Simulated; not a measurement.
Isolated molecules relaxed with PBE0-D4/def2-TZVP; ΔE leaves out vibrations. CCSD(T)/CBS adds triple-zeta CCSD(T) − MP2 to the extrapolated MP2 energy (def2 sets, frozen cores). This one scheme is used for every species. Each species was taken in one conformer, which may not be the lowest.

Consider the ligand exchange at a B–S bond: `COB(N)S` + CH₃OH → `COB(N)OC` + H₂S.

```json
{"species": "`COB(N)S`", "CCSD(T)/def2-TZVPP energy (Eh)": "-594.08105"}
{"species": "CH₃OH", "CCSD(T)/def2-TZVPP energy (Eh)": "-115.55534"}
{"species": "`COB(N)OC`", "CCSD(T)/def2-TZVPP energy (Eh)": "-310.72967"}
{"species": "H₂S", "CCSD(T)/def2-TZVPP energy (Eh)": "-398.93111"}
```

Q: Work out ΔE.

A: ΔE = (-310.72967) + (-398.93111) − (-594.08105) − (-115.55534) = -0.02439 Eh = -64.0 kJ/mol. CCSD(T)/CBS gives -60.9 kJ/mol.

Largest T1 diagnostic among the species: 0.012.

From BLYP to BHLYP (50 % exact exchange), in def2-TZVPP and without D4, ΔE moves by −9.8 kJ/mol. In def2-TZVPP, CCSD(T) changes the Hartree–Fock value by +13.1 kJ/mol (the triples alone add +3.0 kJ/mol) and MP2 changes it by +18.3 kJ/mol. Leaving LDA and LC-ωPBE aside and taking each functional with its dispersion term where it has one, the values, not all of them listed here, spread over 20.8 kJ/mol, from CAM-B3LYP-D4 to revPBE-D4. LDA lies −8.8 kJ/mol from PBE without D4.

Wall-clock times of runs on species here (3 to 14 atoms): revPBE-D4/def2-TZVPP single point (4 runs), 0.15 to 2 s each; PBE0-D4/def2-TZVP vibrational analysis (4 runs), 2.9 s to 2.3 min each. They ran on 2 to 8 threads of Arm Neoverse V1 (where recorded). Some hosts were shared with other jobs. The program was a development build.
